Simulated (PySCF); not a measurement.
## Does the structure fit the spectrum?

A compound C$_{6}$H$_{11}$OP gives the data below (simulated from a calculation) and was assigned the structure `CCC(C)(C)P=C=O`.

¹³C{¹H} NMR (computed): δ 214.6 (C), 43.1 (CH2, 2C), 36.5 (CH2, 2C), 17.2 (CH3).

¹H NMR (600 MHz, computed): δ 2.51 (m, 4H), 1.77 (m, 4H), 1.10 (m, 3H).

- GIAO PBE0/pcSseg-1 shieldings
- structure optimised with GFN2-xTB
- code: PySCF 2.14.0 with density-fitted response routines
- isolated molecule, equivalent nuclei averaged, one computed conformer, non-relativistic

Referencing at the same level of theory: TMS for ¹H (31.72 ppm) and ¹³C (186.93 ppm).

(1) Compare with the shifts computed for the proposed structure, pairing carbons in order of shift.

(2) Which isomer fits?

Answers

(1) Numbering as in the mapped SMILES `[CH3:1][CH2:2][C:3]([CH3:4])([CH3:5])[P:6]=[C:7]=[O:8]`; H(Xn) means a hydrogen on atom n.

| atom | computed for proposal | given list | difference |
| --- | --- | --- | --- |
| C7 | 223.3 | 214.6 | +8.7 |
| C3 | 45.4 | 43.1 | +2.3 |
| C2 | 41.9 | 43.1 | -1.2 |
| C4 | 36.8 | 36.5 | +0.3 |
| C5 | 36.8 | 36.5 | +0.3 |
| C1 | 14.5 | 17.2 | -2.7 |

The rms difference is 3.9 ppm and the largest +8.7 ppm at C7 (central carbon of a heterocumulene). The proposal also would give 5 carbon signals, not 4. The carbon types in order of shift don't match either: C, C, CH2, CH3, CH3, CH3 for the proposal against C, CH2, CH2, CH2, CH2, CH3 in the data. The proposal doesn't fit.

(2) `InChI=1S/C6H11OP/c1-8-4-2-6(7)3-5-8/h2-5H2,1H3`.

δC 214.6: ketone carbonyl carbon; the double bond to the heteroatom, with no lone-pair donor beside it, deshields it most. δC 43.1: sp3 CH2 α to a carbonyl; the adjacent C=O deshields it moderately. δH 2.51: hydrogen on an sp3 CH2 α to a carbonyl; α to C=O. δH 1.10: hydrogen on a methyl carbon bonded to P.

Other isomers checked: C=C[C@@H]1C[P@H](=O)[C@@H]1C (rms 43.1 ppm).

The data come from this structure; uniqueness wasn't tested.

Splittings by ³¹P in the carbon and heteronuclear signals aren't shown, as no couplings were computed. Shifts are as computed. Against solution values, carbons near 30 ppm lie about +3 ppm off and those near 130 ppm about +5 ppm. Of 1211 compounds with measured shifts, 218 miss one by over three times the rms of a fit or turn the order of signals round; such compounds aren't used in these exercises. No couplings were computed; multiplicities are counted from neighbouring protons, with m where these are inequivalent, close in shift, in a saturated or five-membered ring or joined by F or P, and br s for small geminal =CH2 splittings.

Run times: 3 timed runs behind this (PBE0/pcSseg-1 NMR shielding; inputs of 19 atoms) took 55 s to 1.7 min of wall time each, on one thread of Arm Neoverse N1 (where recorded). Some hosts were shared with other jobs.
